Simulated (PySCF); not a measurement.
## A survey of 29Si NMR shifts

All values are calculated (PySCF): PBE0/pcSseg-1 with gauge-including orbitals, geometry from GFN2-xTB. Relativity neglected, one computed conformer, rapidly exchanging positions averaged, in vacuum.

Shieldings were converted by a linear fit to measured shifts: 29Si (scatter 8.9 ppm rms, 25.8 ppm with the 6 outliers that the fit left out vs TMS, solution or neat liquid). Occasional misses reach two or three times the rms, and more in compound classes unlike the fitted ones.

(1) Give the 29Si shifts of `[SiH3]C[SiH]1OC=CO1`, `Fc1cnn([SiH3])c1[SiH3]`, `N#CC#C[C@@H]1C=C[C@@H](F)[SiH2]1`, `F[Si]1(Cl)CCC=CCC1`, `C#CC(F)(F)[SiH2][SiH2][SiH3]`.

(2) Order these by 29Si shift, lowest first.
A. C#C[C@H](F)CC#C[SiH2]C#N
B. C=CC[Si@H](CF)C(=C)Cl
C. C=C[C@]1(F)C[Si@H](CCl)C1
D. CC[C@@H]1C=C(Cl)C[Si@@H]1F

Answers

(1) 
```
                                               compound                                             environment  δ (ppm)
        [SiH3:1][CH2:2][SiH:3]1[O:4][CH:5]=[CH:6][O:7]1  Si3: silicon bonded to C, 2 O, H, in a 5-membered ring      1.9
        [SiH3:1][CH2:2][SiH:3]1[O:4][CH:5]=[CH:6][O:7]1                           Si1: silicon bonded to C, 3 H    -72.9
    [F:1][c:2]1[cH:3][n:4][n:5]([SiH3:6])[c:7]1[SiH3:8]                           Si6: silicon bonded to N, 3 H    -42.5
    [F:1][c:2]1[cH:3][n:4][n:5]([SiH3:6])[c:7]1[SiH3:8]                           Si8: silicon bonded to C, 3 H    -86.0
                       N#CC#C[C@@H]1C=C[C@@H](F)[SiH2]1        silicon bonded to 2 C, 2 H, in a 5-membered ring    -21.7
                                     F[Si]1(Cl)CCC=CCC1      silicon bonded to 2 C, Cl, F, in a 7-membered ring     15.5
[CH:1]#[C:2][C:3]([F:4])([F:5])[SiH2:6][SiH2:7][SiH3:8]                       Si6: silicon bonded to C, Si, 2 H    -49.2
[CH:1]#[C:2][C:3]([F:4])([F:5])[SiH2:6][SiH2:7][SiH3:8]                          Si8: silicon bonded to Si, 3 H    -97.1
[CH:1]#[C:2][C:3]([F:4])([F:5])[SiH2:6][SiH2:7][SiH3:8]                        Si7: silicon bonded to 2 Si, 2 H   -116.6
```

(2) A (-86.4 ppm, silicon bonded to 2 C, 2 H), C (-34.4 ppm, silicon bonded to 3 C, H, in a 4-membered ring), B (-25.9 ppm, silicon bonded to 3 C, H), D (18.0 ppm, silicon bonded to 2 C, F, H, in a 5-membered ring).

Time and hardware: 9 timed runs behind this (PBE0/pcSseg-1 NMR shielding; inputs of 15 to 19 atoms) took 19 s to 1.7 min of wall time each (median 80 s), on one thread of various Arm Neoverse processors. The hosts were shared with other jobs, which can slow a run.
